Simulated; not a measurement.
Values are calculated unless marked as measured or tabulated.
All-electron atom: neutral darmstadtium in [Rn] 5f14 6d8 7s1 7d1 (a chosen configuration; the ground configuration is not known).

Code: a radial shooting solver on a logarithmic mesh with Libxc functionals. Model: Dirac Kohn-Sham, Wu-Cohen GGA, spin-unpolarised, spherical densities, finite nucleus; open shells are shared between the two j in proportion to 2j + 1; Fermi nuclear charge, rms radius 6.05 fm (estimated from 0.836 A^(1/3) + 0.57 fm).

Energy parts (eV):
total: -1226116.30
kinetic: 1714798.14
electron-nucleus: -3362327.84
Hartree: 439771.55
exchange-correlation: -18358.14

Orbitals (lengths in bohr, moments of r in powers of bohr):
orbital  occ.  eigenvalue (eV)      <r^2>      <r>
1s1/2       2        -182184.9  0.0001504  0.01017
2s1/2       2        -36683.37   0.002142  0.04172
2p1/2       2        -35730.28   0.001388  0.03253
2p3/2       4        -25945.59   0.002537  0.04556
3s1/2       2        -9774.430    0.01411   0.1103
3p1/2       2        -9305.475    0.01234   0.1021
3p3/2       4        -6950.474    0.01831   0.1253
3d3/2       4        -6208.717    0.01342   0.1069
3d5/2       6        -5796.838    0.01495   0.1133
4s1/2       2        -2759.911    0.06358   0.2368
4p1/2       2        -2530.984    0.06175   0.2324
4p3/2       4        -1865.318    0.08600   0.2750
4d3/2       4        -1506.818    0.08192   0.2667
4d5/2       6        -1397.173    0.08889   0.2781
4f5/2       6        -926.0572    0.07671   0.2577
4f7/2       8        -894.0588    0.07978   0.2631
5s1/2       2        -701.5993     0.2480   0.4706
5p1/2       2        -600.3033     0.2581   0.4790
5p3/2       4        -412.7428     0.3571   0.5640
5d3/2       4        -264.6797     0.4076   0.5996
5d5/2       6        -237.8441     0.4437   0.6257
6s1/2       2        -124.4592      1.066   0.9778
6p1/2       2         -89.2186      1.236    1.051
5f5/2       6         -65.2686     0.6480   0.7446
5f7/2       8         -59.9069     0.6814   0.7632
6p3/2       4         -52.5433      1.878    1.294
6d3/2     3.2         -13.9483      3.584    1.759
7s1/2       1         -13.5565      6.925    2.482
6d5/2     4.8         -11.3160      4.191    1.898
7d3/2     0.4          -0.7229      124.0    10.49
7d5/2     0.6          -0.6994      129.5    10.74

The highest occupied level is 7d5/2 at -0.699 eV. The electron density at the nucleus is 2.914e+07 e/bohr^3. The density falls to 0.001 e/bohr^3 at r = 4.17 bohr. Summed over all electrons, <r^2> = 196.8 bohr^2, which gives a Langevin (diamagnetic) susceptibility term of -156 x 10^-6 cm^3/mol.

Timing: the calculation behind this took 0.38 s of wall time on one thread (processor not recorded).
